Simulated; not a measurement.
Effect of the nuclear size on the curium ion Cm+, [Rn] 5f7 7s2. Calculated with a radial shooting solver on a logarithmic mesh with Libxc functionals: Dirac Kohn-Sham, LDA (Slater exchange, Perdew-Wang correlation), spin-unpolarised, spherical densities, finite nucleus; open shells are shared between the two j in proportion to 2j + 1; Fermi nuclear charge, rms radius 5.8153 fm. The rms radius is varied about that value; shifts are against it.

| rms radius (fm) | total energy shift (eV) | density at nucleus (e/bohr^3) | 1s1/2 shift (meV) | 2s1/2 shift (meV) | 5p1/2 shift (meV) | 6s1/2 shift (meV) | 6p1/2 shift (meV) | 7s1/2 shift (meV) | 7p1/2 (empty) shift (meV) |
|---|---|---|---|---|---|---|---|---|---|
| 4.8907 | -158 | 9.621e+06 | -60600 | -10700 | -9.81 | -34.2 | 1.10 | -3.09 | 1.18 |
| 5.2745 | -94.0 | 9.177e+06 | -35900 | -6320 | -5.83 | -20.3 | 0.647 | -1.83 | 0.697 |
| 5.8153 | 0 | 8.633e+06 | 0.000 | 0.000 | 0.000 | 0.000 | 0.000 | 0.000 | 0.000 |
| 6.1119 | 53.0 | 8.368e+06 | 20200 | 3560 | 3.31 | 11.4 | -0.362 | 1.03 | -0.392 |
| 6.7632 | 173 | 7.852e+06 | 66000 | 11600 | 10.8 | 37.2 | -1.17 | 3.36 | -1.28 |

Slopes of the eigenvalues against <r^2> in GHz/fm^2, as finite differences over the two radii next to the reference (eigenvalue slopes, not the field-shift constants of lines): 1s1/2 1420000, 2s1/2 251000, 5p1/2 232, 6s1/2 803, 6p1/2 -25.6, 7s1/2 72.6, 7p1/2 (empty) -27.6.

Timing: 5 timed runs behind this took 0.23 s of wall time each, on one thread (processor not recorded).
